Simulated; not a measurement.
Cd3+, 45 electrons, occupied as [Kr] 4d9. Method: Dirac Kohn-Sham, PW91, spin-unpolarised, spherical densities, finite nucleus; open shells are shared between the two j in proportion to 2j + 1; Fermi nuclear charge, rms radius 4.6087 fm; computed with a radial shooting solver on a logarithmic mesh with Libxc functionals.

Normalised radial functions P(r) = r R(r) (large component), r in bohr:

r	4s1/2
0.002982	0.1243
0.003883	0.1517
0.005056	0.1824
0.006584	0.2148
0.008573	0.2457
0.01116	0.2697
0.01454	0.2786
0.01878	0.2621
0.02445	0.2068
0.03184	0.1018
0.04146	-0.0538
0.05398	-0.2393
0.07029	-0.4017
0.09153	-0.4567
0.1182	-0.3272
0.154	0.0130
0.2005	0.4419
0.261	0.6959
0.3399	0.5162
0.4426	-0.1099
0.5763	-0.8469
0.7444	-1.2362
0.9694	-1.1152
1.262	-0.6839
1.644	-0.2880
2.14	-0.0796
2.787	-0.0132
3.629	-0.0012

4s1/2: eigenvalue -141.44 eV, 3 radial nodes at r = 0.0381, 0.153, 0.426 bohr, <r> = 0.876 bohr, 90 % of the charge inside 1.27 bohr.

Timing: the run behind this took 0.16 s (wall time) on one thread (processor not recorded).
